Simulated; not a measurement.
Reactions of CH3FIIn, SMILES `[CH3][In]([F])[I]`.

Isolated molecules relaxed with PBE0-D4/def2-TZVP; ΔE leaves out vibrations. CCSD(T)/CBS adds triple-zeta CCSD(T) − MP2 to the extrapolated MP2 energy (def2 sets, frozen cores). This one scheme is used for every species. DFT in def2-TZVPP. Triplets are unrestricted, without spin–orbit coupling. def2 core potentials past Kr. For I, In outer-core shells are correlated without core-valence functions, which leaves a few kJ/mol of doubt a bond. One conformer a species, not always the lowest.

| reaction | B2PLYP (eV) | CCSD(T)/CBS(def2) (eV) |
| --- | --- | --- |
| `[CH3][In]([F])[I]` → `[CH2]` (triplet) + `[F][InH][I]` | 4.81 | 4.92 |
| `[CH3][In]([F])[I]` + CH₃NH₂ → `C[NH][In]([CH3])[F]` + HI | 1.45 | 1.43 |
| `[CH3][In]([F])[I]` → `[F][InH][CH2]I` | 2.08 | 2.02 |
| `[CH3][In]([F])[I]` + `BC1CC1` → `BC1(C)CC1` + `[F][InH][I]` | 0.39 | 0.37 |

Largest T1 diagnostic: 0.014, for `C[NH][In]([CH3])[F]`.

Wall times of runs on species here: PBE0-D4/def2-TZVP vibrational analysis (8 runs), 1.9 s to 3.4 min each. They ran on 2 to 4 threads of AMD EPYC 7R13 or Arm Neoverse V1 (where recorded), plus one NVIDIA H100 GPU for one of the runs. Some shared hosts and GPUs; development build.
